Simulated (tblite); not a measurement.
C8H12N2.
SMILES with atom numbers: `[CH:1]#[C:2][C@@H:3]([C:4]#[N:5])[CH2:6][CH2:7][CH2:8][NH:9][CH3:10]` (hydrogens: H11 on C1; H12 on C3; H13, H14 on C6; H15, H16 on C7; H17, H18 on C8; H19 on N9; H20, H21, H22 on C10)

Geometry (GFN2-xTB, Å), atoms numbered from 1 in this order:
```
atom  x, y, z in Å
C1     3.5926    1.6144    0.7444
C2     2.5976    1.0720    0.3610
C3     1.4064    0.3899   -0.1159
C4     1.5428    0.1582   -1.5370
N5     1.6499   -0.0348   -2.6588
C6     1.1830   -0.9408    0.6294
C7    -0.1319   -1.6148    0.2379
C8    -1.3724   -0.8291    0.6634
N9    -1.5259    0.3962   -0.1041
C10   -2.6985    1.1576    0.2738
H11    4.4546    2.1003    1.0914
H12    0.5210    1.0252    0.0324
H13    1.1873   -0.7355    1.7023
H14    2.0156   -1.6156    0.4131
H15   -0.1710   -2.5966    0.7150
H16   -0.1553   -1.7693   -0.8442
H17   -1.2854   -0.5461    1.7183
H18   -2.2583   -1.4828    0.5687
H19   -1.5740    0.1640   -1.0936
H20   -3.6357    0.5877    0.1911
H21   -2.7666    2.0392   -0.3608
H22   -2.5863    1.4802    1.3098
```

Computed with GFN2-xTB (tblite): harmonic, unscaled wavenumbers at the GFN2-xTB geometry, gas phase. The method is semi-empirical: single wavenumbers can be off by several per cent or more. One conformer, not necessarily the lowest.

Harmonic wavenumbers (cm⁻¹): 32.3, 74.5, 86.1, 113.0, 123.5, 153.0, 203.1, 241.7, 263.9, 308.5, 325.7, 353.5, 428.7, 511.9, 542.8, 545.2, 653.5, 664.9, 799.4, 838.3, 889.4, 928.4, 943.8, 991.8, 1026.2, 1052.2, 1080.5, 1104.5, 1132.3, 1139.7, 1161.0, 1180.5, 1211.3, 1246.9, 1255.1, 1276.1, 1335.6, 1346.3, 1357.2, 1404.7, 1422.6, 1477.9, 1481.7, 1488.1, 1496.9, 1500.9, 2290.4, 2405.9, 2806.2, 2867.7, 2878.3, 2940.4, 2966.2, 2971.1, 2983.4, 2986.4, 2999.5, 3025.4, 3340.5, 3400.7.

A = 1778, B = 769.7, C = 738.3 MHz; mass 136.100 u (most abundant isotopes); point group C1, symmetry number 1.

Question: Zero-point energy?

Answer: Half the sum of the wavenumbers: 40029 cm⁻¹ = 114.45 kcal/mol.

Question: What is S at 298.15 K and 1 bar for an ideal gas of classical rigid rotors and harmonic oscillators?

Answer: Translation 40.66, rotation 30.14, vibration 36.67: S = 107.5 cal/(mol K).

Question: And Cp and H(298.15 K) − H(0)?

Answer: Cp = 43.51 cal/(mol K), of which vibrations give 35.56 (their classical limit is 60 R = 119.2); H(298.15 K) − H(0) = 7.98 kcal/mol without the zero-point energy, 5.61 from vibrations.

Question: What must be added to the electronic energy to get the Gibbs energy at 298.15 K and 1 bar?

Answer: ZPE + [H(298.15 K) − H(0)] − T·S = 114.45 + 7.98 − 32.04 = 90.39 kcal/mol.

Question: How do the functions run with temperature in this model?

Answer: 
| T (K) | S (cal/(mol K)) | Cp (cal/(mol K)) | H − H(0) (kcal/mol) | G − H(0) (kcal/mol) | ln q(vib) |
| --- | --- | --- | --- | --- | --- |
| 50 | 61.1 | 14.9 | 0.54 | -2.51 | 0.80 |
| 100 | 73.7 | 22.0 | 1.47 | -5.90 | 2.41 |
| 373.15 | 118.1 | 51.7 | 11.55 | -32.53 | 11.34 |
| 500 | 135.1 | 64.2 | 18.93 | -48.61 | 15.22 |
| 750 | 164.7 | 82.1 | 37.38 | -86.18 | 22.50 |
| 1000 | 190.1 | 94.2 | 59.51 | -130.62 | 29.26 |

q(vib) and H(0) count from the zero-point level.

Hindered rotation and anharmonicity are outside this model. Other conformers, if any are populated, would add a mixing term that is left out. The structure is chiral; the term R ln 2 for an equal mix with its mirror image is left out.

The GFN2-xTB harmonic vibrations run behind this (22 atoms in its input) took 0.78 s on one thread of Arm Neoverse V2. The host was shared with other jobs, which can slow a run.
